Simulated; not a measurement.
Neutral roentgenium inside a hard spherical wall (all orbitals vanish at R), configuration held at [Rn] 5f14 6d10 7s1 and not refilled when levels cross. Method: scalar-relativistic Kohn-Sham, PBE, spin-polarised, spherical densities, finite nucleus; open shells are filled with parallel spins first (spin-orbit coupling, left out, can overturn this in heavy ions); Fermi nuclear charge, rms radius 6.05 fm (estimated from 0.836 A^(1/3) + 0.57 fm); computed with a radial shooting solver on a logarithmic mesh with Libxc functionals. Eigenvalues in eV for spin up, with the zero of energy where the potential of the charges vanishes at infinity; a dash marks a level that is unbound or too diffuse for the functional's potential to be trusted. A positive occupied level is held by the wall or, in an anion where self-interaction has pushed it up, behind a barrier. The pressure on the wall is -dE/dV.

[
 {"R (bohr)": "free", "E (hartree)": "-45781.1550", "kinetic (hartree)": "60104.990", "e(5f)": "-63.120", "e(6p)": "-56.127", "e(7s)": "-8.609", "e(6d)": "-6.537", "e(7p, empty)": "-", "e(7d, empty)": "-", "pressure (GPa)": "0"},
 {"R (bohr)": "15", "E (hartree)": "-45781.1550", "kinetic (hartree)": "60104.990", "e(5f)": "-63.120", "e(6p)": "-56.127", "e(7s)": "-8.609", "e(6d)": "-6.537", "e(7p, empty)": "-0.943", "e(7d, empty)": "-", "pressure (GPa)": "< 0.0001"},
 {"R (bohr)": "12", "E (hartree)": "-45781.1550", "kinetic (hartree)": "60104.990", "e(5f)": "-63.119", "e(6p)": "-56.127", "e(7s)": "-8.609", "e(6d)": "-6.537", "e(7p, empty)": "-0.910", "e(7d, empty)": "2.127", "pressure (GPa)": "< 0.0001"},
 {"R (bohr)": "8", "E (hartree)": "-45781.1541", "kinetic (hartree)": "60105.000", "e(5f)": "-63.060", "e(6p)": "-56.068", "e(7s)": "-8.563", "e(6d)": "-6.485", "e(7p, empty)": "-0.450", "e(7d, empty)": "4.895", "pressure (GPa)": "0.0477"},
 {"R (bohr)": "7", "E (hartree)": "-45781.1512", "kinetic (hartree)": "60105.028", "e(5f)": "-62.922", "e(6p)": "-55.935", "e(7s)": "-8.453", "e(6d)": "-6.367", "e(7p, empty)": "0.051", "e(7d, empty)": "6.797", "pressure (GPa)": "0.273"},
 {"R (bohr)": "5", "E (hartree)": "-45781.0769", "kinetic (hartree)": "60105.537", "e(5f)": "-61.164", "e(6p)": "-54.273", "e(7s)": "-6.925", "e(6d)": "-4.894", "e(7p, empty)": "3.884", "e(7d, empty)": "16.810", "pressure (GPa)": "11.3"},
 {"R (bohr)": "3.5", "E (hartree)": "-45780.2524", "kinetic (hartree)": "60109.734", "e(5f)": "-52.453", "e(6p)": "-46.480", "e(7s)": "2.553", "e(6d)": "2.644", "e(7p, empty)": "21.004", "e(7d, empty)": "48.030", "pressure (GPa)": "301"},
 {"R (bohr)": "2.5", "E (hartree)": "-45775.0262", "kinetic (hartree)": "60132.525", "e(5f)": "-28.268", "e(6p)": "-25.841", "e(7s)": "41.384", "e(6d)": "27.378", "e(7p, empty)": "81.081", "e(7d, empty)": "133.05", "pressure (GPa)": "4920"},
 {"R (bohr)": "1.5", "E (hartree)": "-45699.3223", "kinetic (hartree)": "60425.384", "e(5f)": "93.431", "e(6p)": "113.05", "e(7s)": "370.38", "e(6d)": "211.88", "e(7p, empty)": "495.80", "e(7d, empty)": "616.59", "pressure (GPa)": "271000"}
]

Timing: 9 timed runs behind this took 0.31 to 0.38 s of wall time each (median 0.35 s), on one thread (processor not recorded).
